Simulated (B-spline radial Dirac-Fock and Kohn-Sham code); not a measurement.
**Binding energies of Lr³⁺ in different valence configurations**

Model: Dirac-Fock (average of configuration) total-energy differences with a finite nucleus, the Breit interaction including its frequency dependence, and self-energy and vacuum-polarisation corrections. Program: a radial finite-basis atomic code. The model has no electron correlation.

Reference: the tabulated ground configuration [Rn] 5f14, with 1s 152989.4 eV, 4p1/2 2004.8 eV, 4p3/2 1558.1 eV, 5s 551.8 eV, 5p3/2 345.0 eV, 6p3/2 56.70 eV, Kα1 130599.3 eV, Kβ1 147087.0 eV, Lα1 17478.5 eV, Lβ2 21240.8 eV.

Question: One of these configurations gives the following shifts from the reference, in eV: average energy +13.14, 1s +6.92, 4p1/2 +7.78, 4p3/2 +7.75, 5s +7.50, 5p3/2 +7.07, 6p3/2 +3.50, Kα1 -0.43, Kβ1 -0.90, Lα1 -0.43, Lβ2 -0.39. Which?
A. [Rn] 5f13 7s1
B. [Rn] 5f13 7p1
C. [Rn] 5f12 6d2
D. [Rn] 5f13 6d1
E. [Rn] 5f12 7s2

Answer: D. The others give [Rn] 5f13 7p1: 1s +10.87; [Rn] 5f12 6d2: 1s +13.98; [Rn] 5f13 7s1: 1s +9.17; [Rn] 5f12 7s2: 1s +18.83.

Values without a named source are computed, but for edge energies of neutral atoms, which are taken from tables.
